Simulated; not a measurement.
PBE against PBE0 for [digermane]+, multiplicity 2. Each level is taken at its own relaxed geometries (where no basis is named, def2-TZVP; DFT functionals carry a dispersion term only where D3 is named).

The structure compared is the lowest at PBE0 among those that both levels reach and that pass the checks made (modes over 15 cm⁻¹, clear bonding, no singlet with degenerate open orbitals and, where defined, T1 under 0.022 for singlets or 0.03 for open shells and <S²> within 0.1 of the pure value). Its geometry at PBE0:

```xyz
8

Ge    -1.3924     0.1359    -0.0203
Ge     1.3926    -0.1360     0.0203
H     -1.6751    -0.9143    -1.0881
H     -1.4393     1.6062    -0.4194
H     -1.6444    -0.2275     1.4383
H      1.4392    -1.6061     0.4198
H      1.6751     0.9147     1.0878
H      1.6442     0.2271    -1.4385
```
Charge +1, spin multiplicity 2.

| quantity | PBE | PBE0 | PBE − PBE0 |
|---|---|---|---|
| mean Ge–Ge bond (Å) | 2.817 | 2.799 | +0.019 |
| mean Ge–H bond (Å) | 1.535 | 1.524 | +0.011 |
| highest mode (cm⁻¹) | 2169 | 2242 | -73 |
| harmonic zero-point energy (kcal/mol) | 26.63 | 27.70 | -1.07 |

The ab initio and DFT runs are unrestricted. Only some starts were tried; other isomers or loose complexes may lie lower. Modes are matched by rank, not by symmetry. 

PBE0 is itself an approximate functional, so these are differences between two approximations. Differences are taken before rounding.
Like structures have the same bonds, angles within 12° and torsions within 30°; open shells and d-metal species must also agree within 0.045 Å and 12 % in the top mode, and such a diatomic may not be both longer by over 0.015 Å and stiffer by over 3 % at one level, to screen out the grossest mismatches of electronic state.
Bonds are judged by distance (1.2 times the sum of covalent radii, 1.32 for bridging hydrogen, 1.5 where pieces are held stiffly; atoms across a flat four-ring of two O, N, S or halogen bridges, and doubly bridged s-block atoms, are not joined).
